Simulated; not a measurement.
Reactions of CH₅CdN, SMILES `[CH3][Cd][NH2]`.

Calculated with an electronic-structure code (gas phase, PBE0-D4/def2-TZVP geometries, no zero-point term in ΔE). CBS: MP2 limit from def2 TZ/QZ plus the TZ coupled-cluster correction, frozen cores. This one scheme is used for every species. DFT in def2-TZVPP. Elements past krypton have def2 core potentials. For Br, Cd outer-core shells are correlated without core-valence functions, which leaves a few kJ/mol of doubt a bond. Scalar relativity is left out up to krypton. One conformer a species, not always the lowest.

```csv
reaction,ωB97M-V (eV),HF/CBS(def2) (eV),ωB97X-V (eV),CCSD(T)/CBS(def2) (eV)
`[CH3][Cd][NH2]` + H₂S → `[CH3][Cd][SH]` + NH₃,-1.10,-1.24,-1.08,-1.10
`[CH3][Cd][NH2]` + `CC(C)OB(F)S` → `C[CH](C)[Cd][NH2]` + `COB(F)S`,0.61,0.63,0.61,0.58
`[CH3][Cd][NH2]` + CH₃SH → `C[S][Cd][NH2]` + CH₄,-1.04,-1.19,-1.05,-1.06
`[CH3][Cd][NH2]` + H₂S → `[NH2][Cd][SH]` + CH₄,-1.19,-1.40,-1.20,-1.20
`[CH3][Cd][NH2]` + HCl → `[CH3][Cd][Cl]` + NH₃,-1.53,-1.83,-1.53,-1.51
`[CH3][Cd][NH2]` + `CC(C)(C)O` → `[CH3][Cd][O]C(C)(C)C` + NH₃,-0.25,-0.21,-0.26,-0.28
`[CH3][Cd][NH2]` + H–F → `[CH3][Cd][F]` + NH₃,-0.72,-0.91,-0.76,-0.65
`[CH3][Cd][NH2]` + H–F → `[NH2][Cd][F]` + CH₄,-0.68,-0.96,-0.75,-0.62
`[CH3][Cd][NH2]` + HBr → `[CH3][Cd][Br]` + NH₃,-1.76,-2.09,-1.75,-1.74
`[CH3][Cd][NH2]` + H₂O → `[CH3][Cd][OH]` + NH₃,-0.26,-0.33,-0.28,-0.24
```

Largest T1 diagnostic: 0.016, for `[NH2][Cd][F]`.

Wall times of runs on species here (2 to 19 atoms): PBE0-D4/def2-TZVPP single point (22 runs), 0.15 to 15 s each on 2 to 4 threads, plus one NVIDIA H100 GPU for 2 of the runs; PBE0-D4/def2-TZVP vibrational analysis (17 runs), 0.8 s to 2.2 min each on 2 to 4 threads. They ran on various AMD EPYC, Arm Neoverse and Intel Xeon processors (where recorded). Some hosts and some GPUs were shared, and the program was a development build.
